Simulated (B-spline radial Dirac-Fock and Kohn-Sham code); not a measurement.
## Run log: Ac

ΔSCF core binding energies without Breit or QED terms, calculated with a radial finite-basis atomic code.

Input (task.json):

```json
{"items": [{"Z": 89, "q": 0, "cfg": [[1, 0, 2], [2, 0, 2], [2, 1, 6], [3, 0, 2], [3, 1, 6], [3, 2, 10], [4, 0, 2], [4, 1, 6], [4, 2, 10], [4, 3, 14], [5, 0, 2], [5, 1, 6], [5, 2, 10], [6, 0, 2], [6, 1, 6], [6, 2, 1], [7, 0, 2]], "A": 227, "rrms": 5.6697, "do": "settings", "holes": ["K", "L3", "M5"],
  "settings": [{"rel": "dirac", "method": "hf", "nuc": "fermi", "radius_factor": 1.0, "rmax": 45.0, "h": 0.3, "order": 8, "points": 10, "c_factor": 1.0, "maxit": 60, "damp": 0.5, "ndamp": 3, "tol": 0.0001}]}]}
```

Command: `python xray2_run.py task.json out`

Ground-state iterations:

```
iter   energy (Ha)        error
   1   -25760.45220057  3.10e+00
   2   -25762.09071000  1.44e-01
   3   -25762.23335191  5.14e-02
   4   -25762.24892550  2.24e-02
   5   -25762.25137901  4.58e-03
   6   -25762.25165140  9.46e-04
   7   -25762.25167012  2.92e-04
   8   -25762.25167364  6.17e-05
   9   -25762.25167386  1.98e-05
```

The ground state converged in 9 iterations, with total energy -25762.25167 Ha, virial ratio 1.83176 and highest orbital energy -4.69 eV. ΔSCF binding energies: K (1s) 107414.1 eV, L3 (2p3/2) 15929.2 eV, M5 (3d5/2) 3233.0 eV.
